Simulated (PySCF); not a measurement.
## Heteronuclear NMR

Atom-mapped SMILES (the numbers label the heavy atoms): `[CH3:1][c:2]1[n:3][c:4]([C:5]#[N:6])[c:7]([F:8])[o:9]1`. Hydrogens are named by the atom that carries them.

Computational details: coordinates at the GFN2-xTB level, σ from GIAO-PBE0/pcSseg-1, in PySCF 2.14.0 with density-fitted response routines (a single conformation, non-relativistic Hamiltonian, averaged over atoms made equivalent by symmetry, fast rotation or ring inversion, no solvent).

Task: Predict the ¹⁹F NMR data.

Result: 
```
atoms    environment  σ (ppm)  δ (ppm)
   F8  aryl fluorine    284.4   -110.7
```

Shieldings were converted by a linear fit to measured shifts: ¹⁹F: δ = 146.13 − 0.903σ +14.6 on sp3 carbon (rms 6.0 ppm, 223 shifts, 7.0 ppm with the 5 outliers that the fit left out vs CFCl3, solution or neat liquid). Occasional misses reach two or three times the rms, and more in compound classes unlike the fitted ones.

On a 600 MHz spectrometer ¹⁹F resonates near 564.6 MHz, so 1 ppm is 564.6 Hz.

Task: What are the ¹⁵N shifts?

Result: 
| atoms | environment | σ (ppm) | δ (ppm) |
| --- | --- | --- | --- |
| N6 | nitrile nitrogen | -61.6 | -91.3 |
| N3 | pyridine-type nitrogen of an azole | -32.0 | -118.6 |

Shieldings were converted by a linear fit to measured shifts: ¹⁵N: δ = -148.07 − 0.921σ (rms 6.3 ppm, 71 shifts vs CH3NO2, solution or neat liquid). Occasional misses reach two or three times the rms, and more in compound classes unlike the fitted ones.

On a 600 MHz spectrometer ¹⁵N resonates near 60.8 MHz, so 1 ppm is 60.8 Hz.

Task: Where does ¹⁷O resonate?

Result: 
| atoms | environment | σ (ppm) | δ (ppm) |
| --- | --- | --- | --- |
| O9 | aromatic ring oxygen | 17.3 | 250.9 |

Shieldings were converted by a linear fit to measured shifts: ¹⁷O: δ = 266.70 − 0.911σ (rms 10.7 ppm, 155 shifts, 12.2 ppm with the 3 outliers that the fit left out vs liquid water, solution or neat liquid). A few per cent of atoms miss by over 2 rms, more outside the fitted compound classes.

On a 600 MHz spectrometer ¹⁷O resonates near 81.3 MHz, so 1 ppm is 81.3 Hz.

Time and hardware: the PBE0/pcSseg-1 NMR shielding run behind this (12 atoms in its input) took 32 s of wall time on one thread of Intel Xeon at 2.7 GHz, with a peak memory of 0.74 GiB. The host was shared, so the time is rough.
